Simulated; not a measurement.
The same carbene extrusion along the group B, Ga, In.

Gas-phase electronic energies from the program, PBE0-D4/def2-TZVP geometries. CCSD(T)/CBS is the MP2 limit (def2-TZVPP, def2-QZVPP) plus CCSD(T) − MP2 in def2-TZVPP, frozen cores. This one scheme is used for every species. DFT in def2-TZVPP. B3LYP here is the variant with VWN-RPA as its local correlation; programs differ in this. Triplets are unrestricted, without spin–orbit coupling. def2 core potentials past Kr. For Ga, In outer-core shells are correlated without core-valence functions, which leaves a few kJ/mol of doubt a bond. Scalar relativity is left out up to krypton. Close contacts that the SMILES don't draw, and that count in the energies: O···B 1.75 Å in `BC(C)=O`.

```tsv
reaction	RPA@PBE/def2-TZVPP (kJ/mol)	LDA (SPW92) (kJ/mol)	PBE-D4 (kJ/mol)	B3LYP-D4 (kJ/mol)	CCSD(T)/CBS(def2) (kJ/mol)
`BC(C)=O` → `BC=O` + `[CH2]` (triplet)	456	573	493	471	479
`C[C](=O)[GaH2]` → `O=[CH][GaH2]` + `[CH2]` (triplet)	454	561	487	470	477
`C[C](=O)[InH2]` → `O=[CH][InH2]` + `[CH2]` (triplet)	453	558	486	469	477
```

Largest T1 diagnostic: 0.021, for `BC=O`.

Wall times of runs on species here (3 to 9 atoms): PBE-D4/def2-TZVPP single point (7 runs), 0.5 to 6 s each; PBE0-D4/def2-TZVP vibrational analysis (7 runs), 1.9 s to 5.1 min each. They ran on 2 threads of various AMD EPYC and Arm Neoverse processors. The hosts were shared, so the times are rough. The program was a development build.
